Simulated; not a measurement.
Kinetic energies: the exact non-interacting value of the Kohn-Sham orbitals and orbital-free approximations, as 100 (|E| - |E exact|)/|E exact|, negative where the magnitude is too small. Species: Cl16+ 1s1; As [Ar] 3d10 4s2 4p3; No+ [Rn] 5f14 7s1. All-electron calculation, non-relativistic Kohn-Sham, PBE, spin-polarised, spherical densities, point nucleus. Program: a radial shooting solver on a logarithmic mesh with Libxc functionals. Every spin shell is full or empty, so the densities are truly spherical. Functionals are evaluated on that one density, not self-consistently.

functional         Cl16+       As      No+
exact (hartree)  144.389  2234.14  32788.4
Thomas-Fermi       -8.26    -6.09    -4.26
von Weizsacker     0.00   -52.24   -67.39
TF + vW           +91.74   +41.67   +28.35
TF + vW/9          +2.85    -0.78    -0.63
TF + vW/5         +11.74    +3.47    +2.27
APBEK              +2.18    +0.07    +0.06
revAPBEK           +3.07    +0.29    +0.18
Perdew 92          +2.88    -0.77    -0.63
Thakkar            +2.53    -0.50    -0.84
Pearson            -2.24    -1.16    -0.76
LKT               +62.74   +22.52   +14.53
PG1               +55.44   +17.81   +11.30
DePristo-Kress     +3.05    -0.12    -0.19
Ernzerhof          +6.81    -0.42    -0.45

Run times: 3 timed runs behind this took 0.08 to 0.52 s of wall time each, on one thread (processor not recorded).
